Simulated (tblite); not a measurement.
C6H8F4.
Numbering: `[F:1][CH2:2]/[CH:3]=[CH:4]/[CH2:5][CH2:6][C:7]([F:8])([F:9])[F:10]` (hydrogens: H11, H12 on C2; H13 on C3; H14 on C4; H15, H16 on C5; H17, H18 on C6)

Computed with GFN2-xTB (tblite), gas phase: L-BFGS steps from a force-field or distance-geometry start until the largest atomic force falls under 0.01 eV/Å.

Step 0: E = -975.4502 eV
```
atom  x, y, z in Å  |  force x, y, z in eV/Å
F1     -3.5476   -0.5651    0.3538   -0.182  -0.037   0.033
C2     -3.1932    0.2735   -0.6677    0.783  -0.155   0.159
C3     -1.6944    0.2831   -0.8463   -0.037   0.014   0.020
C4     -0.8321   -0.4326   -0.1409   -0.302  -0.273   0.326
C5      0.6551   -0.4195   -0.3333   -0.282   0.158  -0.843
C6      1.3727    0.1043    0.8948   -0.215   0.155   0.589
C7      2.8734    0.1312    0.6803   -0.246  -0.053   0.346
F8      3.2165    0.9354   -0.3436    0.144  -0.340   0.300
F9      3.5085    0.5874    1.7869   -0.001  -0.165  -0.507
F10     3.3485   -1.1079    0.4298    0.111   0.530  -0.024
H11    -3.6873   -0.0756   -1.5720   -0.131  -0.118  -0.180
H12    -3.5538    1.2688   -0.4130   -0.095   0.203   0.073
H13    -1.3465    0.9470   -1.6247   -0.049   0.035  -0.051
H14    -1.2041   -1.1045    0.6434    0.187   0.320  -0.327
H15     0.9104    0.2078   -1.2083   -0.107  -0.188   0.322
H16     0.9858   -1.4370   -0.5543    0.051  -0.034   0.064
H17     1.0335    1.1214    1.1390    0.162  -0.162  -0.118
H18     1.1459   -0.5314    1.7643    0.207   0.108  -0.184
```

Step 1: E = -975.4840 eV
```
atom  x, y, z in Å  |  force x, y, z in eV/Å
F1     -3.5502   -0.5657    0.3543   -0.108  -0.019   0.011
C2     -3.1820    0.2713   -0.6654    0.185  -0.002   0.009
C3     -1.6949    0.2833   -0.8460    0.175  -0.066   0.085
C4     -0.8364   -0.4365   -0.1362   -0.075   0.086  -0.157
C5      0.6511   -0.4173   -0.3454   -0.222  -0.065  -0.015
C6      1.3697    0.1065    0.9032   -0.174  -0.014  -0.064
C7      2.8699    0.1305    0.6852   -0.284  -0.013   0.181
F8      3.2186    0.9305   -0.3393    0.091  -0.239   0.203
F9      3.5085    0.5851    1.7796    0.100  -0.063  -0.224
F10     3.3500   -1.1003    0.4295    0.105   0.304  -0.033
H11    -3.6892   -0.0773   -1.5745    0.023  -0.033   0.030
H12    -3.5552    1.2717   -0.4119    0.011  -0.003   0.021
H13    -1.3472    0.9475   -1.6254   -0.045   0.002  -0.018
H14    -1.2014   -1.1000    0.6387    0.057   0.072  -0.040
H15     0.9089    0.2052   -1.2037   -0.048   0.034   0.005
H16     0.9865   -1.4375   -0.5533    0.033   0.020   0.033
H17     1.0358    1.1191    1.1373    0.072   0.030  -0.038
H18     1.1488   -0.5298    1.7616    0.105  -0.030   0.011
```

Step 2: E = -975.4928 eV
```
atom  x, y, z in Å  |  force x, y, z in eV/Å
F1     -3.5527   -0.5661    0.3546   -0.060   0.009  -0.020
C2     -3.1764    0.2708   -0.6648   -0.035   0.017  -0.001
C3     -1.6918    0.2822   -0.8444   -0.063   0.147  -0.135
C4     -0.8386   -0.4357   -0.1381    0.166  -0.089  -0.001
C5      0.6463   -0.4180   -0.3480   -0.074  -0.056   0.102
C6      1.3659    0.1067    0.9037   -0.152  -0.059  -0.126
C7      2.8640    0.1301    0.6895   -0.167  -0.003   0.030
F8      3.2206    0.9252   -0.3347    0.041  -0.125   0.101
F9      3.5103    0.5834    1.7741    0.099  -0.002  -0.034
F10     3.3523   -1.0933    0.4288    0.078   0.118  -0.029
H11    -3.6891   -0.0782   -1.5745    0.086  -0.003   0.088
H12    -3.5553    1.2722   -0.4113    0.059  -0.066   0.002
H13    -1.3481    0.9476   -1.6258   -0.037  -0.017   0.002
H14    -1.1998   -1.0978    0.6371    0.020   0.030   0.005
H15     0.9077    0.2053   -1.2027   -0.047   0.053  -0.038
H16     0.9873   -1.4372   -0.5526    0.010   0.021   0.022
H17     1.0375    1.1192    1.1363    0.023   0.077  -0.017
H18     1.1513   -0.5301    1.7613    0.051  -0.051   0.049
```

Step 3: E = -975.4961 eV
```
atom  x, y, z in Å  |  force x, y, z in eV/Å
F1     -3.5550   -0.5661    0.3544   -0.020   0.019  -0.029
C2     -3.1739    0.2708   -0.6644   -0.119   0.016   0.007
C3     -1.6919    0.2846   -0.8463    0.093  -0.076   0.086
C4     -0.8367   -0.4374   -0.1385   -0.101   0.097  -0.172
C5      0.6426   -0.4192   -0.3482    0.080  -0.018   0.042
C6      1.3612    0.1058    0.9022   -0.073  -0.031  -0.030
C7      2.8582    0.1298    0.6922   -0.018  -0.004  -0.040
F8      3.2224    0.9203   -0.3306   -0.002  -0.016   0.003
F9      3.5129    0.5826    1.7707    0.044   0.023   0.064
F10     3.3548   -1.0876    0.4280    0.041  -0.022  -0.017
H11    -3.6876   -0.0788   -1.5730    0.083   0.000   0.070
H12    -3.5543    1.2714   -0.4110    0.057  -0.055   0.002
H13    -1.3493    0.9474   -1.6261   -0.005   0.039  -0.064
H14    -1.1986   -1.0959    0.6361   -0.012  -0.018   0.053
H15     0.9062    0.2061   -1.2027   -0.060   0.025  -0.013
H16     0.9878   -1.4367   -0.5517    0.008   0.003   0.011
H17     1.0389    1.1205    1.1354   -0.008   0.058  -0.015
H18     1.1535   -0.5310    1.7619    0.010  -0.041   0.042
```

Q: Estimate the geometry and energy of step 4. (The exact step hangs on the optimiser's Hessian estimate; all steps are aligned on step 3, rigid shifts and turns removed.)

A: E = -975.4972 eV, largest force 0.063 eV/Å
```
atom  x, y, z in Å  |  force x, y, z in eV/Å
F1     -3.5558   -0.5659    0.3539   -0.026   0.006  -0.010
C2     -3.1750    0.2710   -0.6642   -0.025  -0.001   0.019
C3     -1.6909    0.2843   -0.8458   -0.045   0.034  -0.029
C4     -0.8375   -0.4367   -0.1406    0.011  -0.034  -0.024
C5      0.6430   -0.4196   -0.3478    0.028   0.000   0.000
C6      1.3593    0.1052    0.9017   -0.015   0.001   0.022
C7      2.8569    0.1297    0.6921    0.027  -0.007  -0.010
F8      3.2227    0.9191   -0.3298   -0.011   0.009  -0.017
F9      3.5140    0.5827    1.7709    0.004   0.010   0.040
F10     3.3558   -1.0868    0.4276    0.024  -0.030  -0.009
H11    -3.6861   -0.0789   -1.5718    0.055  -0.012   0.025
H12    -3.5533    1.2705   -0.4109    0.037  -0.013   0.010
H13    -1.3496    0.9479   -1.6270   -0.014   0.020  -0.040
H14    -1.1985   -1.0957    0.6366   -0.001   0.013   0.012
H15     0.9050    0.2065   -1.2028   -0.050   0.015  -0.005
H16     0.9880   -1.4366   -0.5514    0.011  -0.010   0.006
H17     1.0391    1.1215    1.1350   -0.011   0.027  -0.018
H18     1.1541   -0.5317    1.7626    0.000  -0.028   0.028
```

The energy changes by -0.0011 eV. The first-order estimate −F·Δx gives -0.0018 eV and the mean of the old and new forces, exact on a quadratic surface, -0.0011 eV. The step makes an angle of 34° with the force vector and moves no atom by more than 0.002 Å.

What follows is the cost of the whole relaxation. On Arm Neoverse N1, one thread, no GPU, shared host, this took 0.14 s of wall time.
